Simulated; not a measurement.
N-methylpyrrolidone (NMP), C5H9NO, relaxed with RKS PBE-D4/def2-SVP from a rough embedded geometry. The force threshold is 0.03 eV/Å; the program also tests the step.

Charge 0, multiplicity 1.

Start:

```xyz
16

C    -1.753   -1.234    0.358
N    -0.490   -0.457    0.234
C    -0.511    0.985    0.106
C     0.853    1.336    0.139
C     1.620    0.209   -0.542
C     0.714   -0.984   -0.249
O     0.952   -2.152   -0.453
H    -2.325   -0.914    1.160
H    -1.437   -2.336    0.537
H    -2.259   -1.176   -0.572
H    -0.997    1.228   -0.820
H    -1.130    1.390    0.953
H     1.315    1.440    1.174
H     1.143    2.318   -0.322
H     2.615    0.040   -0.101
H     1.690    0.305   -1.602
```

```tsv
step	energy (eV)	largest force (eV/Å)	largest move (Å)
1	-8851.6173	5.951	0.000
2	-8852.2204	2.361	0.065
3	-8852.3385	0.335	0.069
4	-8852.3462	0.241	0.040
5	-8852.3507	0.225	0.147
6	-8852.3539	0.034	0.062
7	-8852.3544	0.022	0.028
```

End:

```xyz
16

C    -1.701   -1.266    0.322
N    -0.525   -0.457    0.136
C    -0.561    0.993    0.091
C     0.932    1.386    0.128
C     1.644    0.175   -0.486
C     0.699   -1.001   -0.215
O     0.943   -2.196   -0.313
H    -2.181   -1.066    1.306
H    -1.381   -2.327    0.278
H    -2.458   -1.084   -0.475
H    -1.065    1.354   -0.840
H    -1.134    1.406    0.950
H     1.251    1.518    1.182
H     1.126    2.338   -0.401
H     2.649   -0.036   -0.074
H     1.759    0.264   -1.589
```

It took 21 s on 2 threads of an AMD EPYC 7R13 on a shared host, with 0.25 GiB of host memory at the peak.
